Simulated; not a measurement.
## Molecular dynamics of BBrH5NSi

Input:

```yaml
crystal:
  periodic: [false, false, false]
  atoms:
    - { symbol: B, position_ang: [-0.612246, 1.478498, -0.688923] }
    - { symbol: Si, position_ang: [0.085026, -0.310134, -0.659626] }
    - { symbol: "N", position_ang: [0.434679, -0.850093, 1.093126] }
    - { symbol: Br, position_ang: [-0.664752, -2.062667, -1.864865] }
    - { symbol: H, position_ang: [-1.001617, 2.012257, -1.706852] }
    - { symbol: H, position_ang: [-0.356659, 2.147396, 0.298677] }
    - { symbol: H, position_ang: [1.37889, -0.086867, 0.384325] }
    - { symbol: H, position_ang: [1.006674, -1.690974, 1.221828] }
    - { symbol: H, position_ang: [-0.181495, -0.683716, 1.905109] }
basis:
  gaussian: { orbitals: def2-SVP }
hamiltonian:
  xc: pbe
  dispersion: d4
md:
  timestep: 0.5
  n_steps: 200
  ensemble: nve
  temperature: 300.0
  initial_velocities: maxwell_boltzmann
  seed: 10365
```

Launched with:

```bash
$ dft run input.yaml --threads 2 --pin off --max-ram 3072MiB --backend cpu --events-out ev --progress --plain --runs-dir out
```

It starts at the highest image of a converged band. Of that band: Neighbouring images differ by up to 1.2 eV, so the band resolves the path poorly. A vibrational analysis at the climbing image gives one clearly imaginary mode, 1337i cm⁻¹: a first-order saddle point.

Output, in part (step lines, the closing report, with atoms numbered from 0):

```
md step     0: t =     0.00 fs  T =   300.0 K  F+E_penalty+E_count = -80139.96987541 eV  E_kin = 0.271446 eV  conserved = -80139.69842941 eV  (30 SCF iters)
[... lines left out ...]
Total energy: -80140.83168315 eV, -2945.1212429489 hartree
Atom 0 at    -1.028583     1.040831    -0.694285 Å, force    -0.552252     0.502832    -0.797304 eV/Å
Atom 1 at     0.512672    -0.114885    -0.963334 Å, force     1.226101    -0.711857    -0.120844 eV/Å
Atom 2 at     0.325553    -1.073499     0.885374 Å, force    -1.908325     1.216647     1.306135 eV/Å
Atom 3 at    -0.697205    -2.004576    -1.723551 Å, force    -0.199092    -0.040679    -0.582677 eV/Å
Atom 4 at    -1.397930     1.786386    -1.634988 Å, force     0.063880    -0.472175     0.646237 eV/Å
Atom 5 at    -1.505852     1.182863     0.407510 Å, force    -0.219592     0.343991     0.373180 eV/Å
Atom 6 at     1.009601    -1.391248     1.620988 Å, force    -0.306949     0.154723    -1.002296 eV/Å
Atom 7 at    -0.349277    -1.855696     0.563981 Å, force     0.921024     0.917989     0.825327 eV/Å
Atom 8 at    -0.272063    -0.271032     1.349982 Å, force     0.975205    -1.911472    -0.647758 eV/Å
Dipole moment:     0.071813    -0.154052     0.994298 e Å
```

The steps, from the saved trajectory:

| time (fs) | T (K) | potential energy less start (eV) | conserved less start (meV/atom) |
| --- | --- | --- | --- |
| 0.0 | 300 | 0.000 | 0.00 |
| 3.0 | 244 | 0.051 | 0.06 |
| 6.0 | 238 | 0.056 | 0.04 |
| 9.0 | 316 | -0.014 | 0.11 |
| 12.0 | 729 | -0.389 | -0.03 |
| 15.0 | 1075 | -0.702 | -0.05 |
| 18.0 | 1062 | -0.689 | 0.00 |
| 21.0 | 1154 | -0.773 | -0.03 |
| 24.0 | 1141 | -0.761 | -0.03 |
| 27.0 | 983 | -0.620 | -0.17 |
| 30.0 | 802 | -0.453 | 0.13 |
| 33.0 | 1053 | -0.684 | -0.23 |
| 36.0 | 993 | -0.629 | -0.23 |
| 39.0 | 720 | -0.378 | 0.14 |
| 42.0 | 974 | -0.611 | -0.17 |
| 45.0 | 1169 | -0.788 | -0.22 |
| 48.0 | 874 | -0.519 | 0.08 |
| 51.0 | 819 | -0.471 | -0.14 |
| 54.0 | 799 | -0.451 | 0.07 |
| 57.0 | 813 | -0.465 | -0.09 |
| 60.0 | 529 | -0.206 | 0.04 |
| 63.0 | 554 | -0.229 | 0.09 |
| 66.0 | 777 | -0.433 | -0.24 |
| 69.0 | 497 | -0.178 | 0.07 |
| 72.0 | 447 | -0.134 | -0.06 |
| 75.0 | 696 | -0.361 | -0.22 |
| 78.0 | 830 | -0.480 | -0.03 |
| 81.0 | 926 | -0.568 | -0.16 |
| 84.0 | 967 | -0.603 | 0.01 |
| 87.0 | 1198 | -0.813 | -0.13 |
| 90.0 | 1188 | -0.805 | -0.12 |
| 93.0 | 1011 | -0.643 | 0.07 |
| 96.0 | 1156 | -0.775 | -0.05 |
| 99.0 | 1281 | -0.888 | -0.11 |

All steps were run. The conserved energy stayed within 0.31 meV per atom of its start (net change -0.12 meV per atom), so the integration is sound. The system heated up, since it started high on the potential surface and ran downhill. A run of 0.1 ps of so small a system gives no equilibrium averages. The orbitals stay closed-shell, which can raise the energy where a bond breaks towards radicals; this wasn't checked here.

The step under study would form N3–H7 and break Si2–H7. These pairs go: N3–H7 1.41 → 1.05 Å, Si2–H7 1.68 → 2.92 Å. In the last frame they stand as after the step (other bonds may differ from the relaxed reactants and products). It ends as one piece, BBrH5NSi. Pairs count as bonded within 1.25 times the sum of covalent radii (0.12 Å more for H–H).

Last frame:

```xyz
9
Properties=species:S:1:pos:R:3
B -1.029 1.041 -0.694
Si 0.513 -0.115 -0.963
N 0.326 -1.073 0.885
Br -0.697 -2.005 -1.724
H -1.398 1.786 -1.635
H -1.506 1.183 0.407
H 1.010 -1.391 1.621
H -0.349 -1.856 0.564
H -0.272 -0.271 1.350
```

The run took 5.7 min on 2 threads of Arm Neoverse V1, on a shared host, peak memory 0.14 GiB.
